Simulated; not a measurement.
Born–Oppenheimer molecular dynamics of CH3ClGeO2 (8 atoms, charge 0, multiplicity 1). It starts from a relaxed structure.

The calculation used RKS B3LYP-D4/def2-SVP.

| Item | Value |
| --- | --- |
| ensemble | NVT, Langevin thermostat |
| time step | 0.5 fs |
| steps asked | 500 |
| set temperature | 1000 K |
| friction | 0.05 /fs |
| temperature schedule | 125 steps to 1000 K, then 375 steps to 10 K |
| seed | 649853 |

Frames 5 fs apart, positions in Å, forces in eV/Å.

Velocities at 90.0 fs (Å/ps):

```
Cl -0.89 -8.14 5.06
C 1.88 11.22 -2.06
O 13.85 11.78 1.84
Ge 4.20 -3.00 -5.40
O -4.08 10.24 2.64
H -23.83 39.47 -8.34
H 10.74 24.82 10.17
H 26.16 -10.32 -12.15
```

```xyz
8
Properties=species:S:1:pos:R:3:forces:R:3 time_fs=90.0 energy_less_start_eV=1.087 T=1019
Cl -1.185 2.281 0.050 0.37 -0.87 0.42
C 0.165 0.996 0.322 2.66 2.22 -1.71
O -0.102 -0.100 1.010 -1.28 -0.68 3.35
Ge 0.168 -1.210 -0.360 -2.15 -3.11 -1.55
O 0.516 0.464 -0.933 0.66 0.30 -1.42
H 1.091 1.621 0.655 -1.71 -0.71 0.19
H 0.840 -2.722 -0.092 0.31 1.91 0.02
H -1.185 -1.831 -1.144 1.14 0.93 0.70
8
Properties=species:S:1:pos:R:3:forces:R:3 time_fs=95.0 energy_less_start_eV=0.593 T=1001
Cl -1.186 2.263 0.075 -0.63 -0.26 0.06
C 0.195 1.058 0.299 -0.92 -1.38 -2.03
O -0.045 -0.051 1.028 -0.78 -0.62 2.08
Ge 0.182 -1.227 -0.381 -0.54 1.72 0.55
O 0.509 0.494 -0.936 0.85 0.06 -1.60
H 0.897 1.769 0.616 1.80 0.68 1.13
H 1.012 -2.409 0.006 1.15 -0.19 0.27
H -0.944 -1.856 -1.136 -0.92 -0.01 -0.47
8
Properties=species:S:1:pos:R:3:forces:R:3 time_fs=100.0 energy_less_start_eV=0.487 T=952
Cl -1.179 2.244 0.087 -0.97 -0.17 -0.11
C 0.213 1.065 0.258 1.09 0.79 0.52
O -0.014 -0.047 1.064 -0.58 0.13 0.20
Ge 0.186 -1.230 -0.387 0.67 1.47 0.72
O 0.512 0.495 -0.960 0.48 0.05 -0.89
H 0.929 1.905 0.659 -0.33 -2.28 -0.46
H 1.423 -2.061 0.079 -0.40 -0.01 -0.41
H -0.889 -1.879 -1.302 0.06 0.02 0.42
8
Properties=species:S:1:pos:R:3:forces:R:3 time_fs=105.0 energy_less_start_eV=0.646 T=799
Cl -1.188 2.238 0.082 0.19 -0.30 0.18
C 0.241 1.047 0.230 -1.67 -1.46 -0.28
O -0.001 -0.029 1.100 -0.76 -0.66 -1.12
Ge 0.198 -1.217 -0.395 1.47 1.30 0.35
O 0.496 0.492 -0.994 -0.02 -0.06 -0.44
H 1.018 1.613 0.631 1.67 1.59 0.70
H 1.691 -1.718 -0.039 -1.25 -0.45 -0.40
H -0.796 -1.892 -1.448 0.37 0.04 1.01
8
Properties=species:S:1:pos:R:3:forces:R:3 time_fs=110.0 energy_less_start_eV=1.001 T=487
Cl -1.195 2.216 0.078 0.51 -0.33 0.27
C 0.226 1.009 0.200 2.18 1.64 2.10
O 0.003 -0.029 1.108 -1.24 -1.41 -1.73
Ge 0.221 -1.208 -0.405 -0.05 1.91 0.21
O 0.486 0.505 -1.023 -0.56 -0.53 -0.47
H 1.180 1.491 0.690 -1.76 0.44 -1.07
H 1.629 -1.495 -0.145 1.31 -1.41 0.26
H -0.619 -1.959 -1.444 -0.39 -0.31 0.43
8
Properties=species:S:1:pos:R:3:forces:R:3 time_fs=115.0 energy_less_start_eV=0.853 T=807
Cl -1.203 2.194 0.080 0.16 -0.12 0.32
C 0.251 0.994 0.206 -3.03 -0.15 0.37
O -0.013 -0.044 1.119 -0.46 -1.19 -2.43
Ge 0.250 -1.197 -0.417 0.81 1.29 0.60
O 0.459 0.530 -1.040 -0.04 -1.16 -0.21
H 0.993 1.543 0.645 2.49 2.24 0.89
H 1.718 -1.458 -0.180 0.36 -1.02 0.04
H -0.574 -2.153 -1.304 -0.30 0.10 0.41
8
Properties=species:S:1:pos:R:3:forces:R:3 time_fs=120.0 energy_less_start_eV=0.586 T=829
Cl -1.197 2.190 0.088 -0.26 -0.17 0.30
C 0.241 1.008 0.221 0.01 2.44 0.85
O -0.044 -0.076 1.106 0.64 0.26 -2.70
Ge 0.288 -1.178 -0.419 1.75 0.60 0.98
O 0.438 0.531 -1.080 0.01 -0.83 1.26
H 1.030 1.805 0.607 -0.94 -2.12 -0.64
H 1.810 -1.592 -0.265 -0.78 -0.28 -0.07
H -0.629 -2.247 -1.000 -0.43 0.10 0.02
8
Properties=species:S:1:pos:R:3:forces:R:3 time_fs=125.0 energy_less_start_eV=0.331 T=869
Cl -1.176 2.193 0.097 -0.21 0.05 0.32
C 0.231 1.048 0.232 -2.87 -1.76 -1.60
O -0.067 -0.073 1.067 1.02 0.70 -1.66
Ge 0.311 -1.156 -0.416 -0.52 -0.32 0.81
O 0.417 0.499 -1.106 0.18 0.41 1.36
H 0.999 1.692 0.522 1.94 0.84 0.80
H 1.684 -1.779 -0.420 0.53 -0.27 0.11
H -0.784 -2.208 -0.714 -0.07 0.36 -0.13
8
Properties=species:S:1:pos:R:3:forces:R:3 time_fs=130.0 energy_less_start_eV=0.440 T=500
Cl -1.150 2.207 0.093 0.11 0.12 0.42
C 0.211 1.043 0.232 0.89 0.26 -1.04
O -0.088 -0.069 1.008 0.71 0.59 0.11
Ge 0.321 -1.145 -0.410 -1.14 -2.58 0.36
O 0.373 0.466 -1.125 0.49 1.22 0.82
H 1.180 1.616 0.560 -1.66 -0.81 -0.53
H 1.625 -2.003 -0.506 -0.10 0.48 0.15
H -0.932 -2.154 -0.507 0.70 0.72 -0.30
8
Properties=species:S:1:pos:R:3:forces:R:3 time_fs=135.0 energy_less_start_eV=0.560 T=346
Cl -1.140 2.228 0.101 0.15 0.20 0.45
C 0.183 1.047 0.231 1.35 -0.57 -1.28
O -0.101 -0.066 0.976 0.16 0.39 1.39
Ge 0.329 -1.150 -0.401 -0.96 -1.94 0.34
O 0.338 0.452 -1.125 0.59 1.56 0.21
H 1.188 1.488 0.579 -1.44 0.26 -0.61
H 1.601 -2.023 -0.516 0.09 0.35 0.10
H -0.956 -1.998 -0.364 0.07 -0.26 -0.60
8
Properties=species:S:1:pos:R:3:forces:R:3 time_fs=140.0 energy_less_start_eV=0.667 T=434
Cl -1.126 2.240 0.118 -0.48 0.42 0.39
C 0.144 1.023 0.217 0.48 0.03 -2.18
O -0.099 -0.056 0.964 -0.25 -0.51 2.33
Ge 0.321 -1.158 -0.392 -1.54 -0.58 0.13
O 0.291 0.447 -1.134 0.42 1.18 0.05
H 1.074 1.476 0.528 0.56 1.01 -0.06
H 1.587 -1.875 -0.570 1.27 -0.62 -0.01
H -0.955 -1.930 -0.257 -0.47 -0.93 -0.66
8
Properties=species:S:1:pos:R:3:forces:R:3 time_fs=145.0 energy_less_start_eV=0.543 T=567
Cl -1.110 2.248 0.130 -1.10 0.57 0.28
C 0.128 0.985 0.159 2.23 3.48 -0.80
O -0.099 -0.042 0.961 -0.14 -1.28 2.23
Ge 0.307 -1.168 -0.374 -1.20 -1.77 -0.62
O 0.234 0.457 -1.144 0.53 -0.07 -0.16
H 1.062 1.595 0.493 -0.95 -0.92 -0.73
H 1.671 -1.853 -0.616 -0.10 0.05 0.26
H -1.014 -2.027 -0.343 0.73 -0.07 -0.46
```

Of the whole run (250 fs, mean temperature of the second half 364 K): The schedule's set-point averaged 340 K over the second half and the system 364 K. A run of 0.25 ps of so small a system gives no equilibrium averages.

Run time: 31 min on 2 threads of Arm Neoverse N1, with other jobs on the host, peak memory 0.23 GiB.
